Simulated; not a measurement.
Correlation energies from several functionals, in hartree. Species: Be [He] 2s2; Rn [Rn]. All-electron calculation, non-relativistic Kohn-Sham, PBE, spin-polarised, spherical densities, point nucleus. Program: a radial shooting solver on a logarithmic mesh with Libxc functionals. Every spin shell is full or empty, so the densities are truly spherical. Functionals are evaluated on that one density, not self-consistently.

| functional | Be | Rn |
|---|---|---|
| PW92 | -0.22437 | -8.9914 |
| VWN5 | -0.22511 | -9.0269 |
| PZ | -0.22410 | -9.0018 |
| Wigner | -0.18369 | -4.6459 |
| PBEsol | -0.10441 | -5.9524 |
| LYP | -0.095138 | -4.6683 |
| PW91 | -0.094175 | -5.7063 |
| AM05 | -0.19651 | -8.4811 |
| TPSS | -0.086894 | -5.3212 |
| revTPSS | -0.092460 | -5.3668 |
| SCAN | -0.083414 | -5.3452 |
| r2SCAN | -0.083600 | -5.3655 |
| Tao-Mo | -0.064375 | -5.2043 |

Timing: of two timed runs behind this, the shorter took 0.08 s of wall time and the longer 0.28 s, on one thread (processor not recorded).
